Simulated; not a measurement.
Gas-phase electronic energies from the program, PBE0-D4/def2-TZVP geometries. CCSD(T)/CBS is the MP2 limit (def2-TZVPP, def2-QZVPP) plus CCSD(T) − MP2 in def2-TZVPP, frozen cores. DFT in def2-TZVPP. B3LYP here is the variant with VWN-RPA as its local correlation; programs differ in this. def2 core potentials past Kr. For Sb outer-core shells are correlated without core-valence functions, which leaves a few kJ/mol of doubt a bond. One conformer a species, not always the lowest.

Reaction (substitution at a C–N bond): `F[SiH2]NC[SiH3]` + `[OH][SbH2]` → `[SiH3]C[O][SbH2]` + `N[SiH2]F`

```csv
level,ΔE (kcal/mol)
B3LYP-D4,2.8
ωB97X-V,3.5
ωB97M-V,3.8
PBE,3.4
r2SCAN,3.1
PBE0,3.9
SCS-MP2/def2-TZVPP,3.2
HF/CBS(def2),2.4
```

Problem. What does CCSD(T)/CBS give? (An estimate is asked.)

Solution. The calculation gave: +3.4 kcal/mol. The listed levels differ from it by -0.6, 0.1, 0.4, 0.0, -0.3, 0.5, -0.2, -1.0 kcal/mol.

Largest T1 diagnostic among the species: 0.014.

In def2-TZVPP, CCSD(T) changes the Hartree–Fock value by +1.0 kcal/mol (the triples alone add −0.1 kcal/mol) and MP2 changes it by +1.2 kcal/mol.

CCSD(T)/CBS has its own doubt, a few kJ/mol and more with outer-core shells, so smaller differences from it don't rank the levels.

Wall times of runs on species here (5 to 13 atoms): PBE0-D4/def2-TZVPP single point (4 runs), 1.1 to 3.5 s each; CCSD(T)/def2-TZVPP single point (4 runs), 12 s to 4.1 min each. They ran on 2 to 4 threads of Arm Neoverse V1 or Intel Xeon 6975P-C (where recorded). Some hosts were shared with other jobs. The program was a development build.
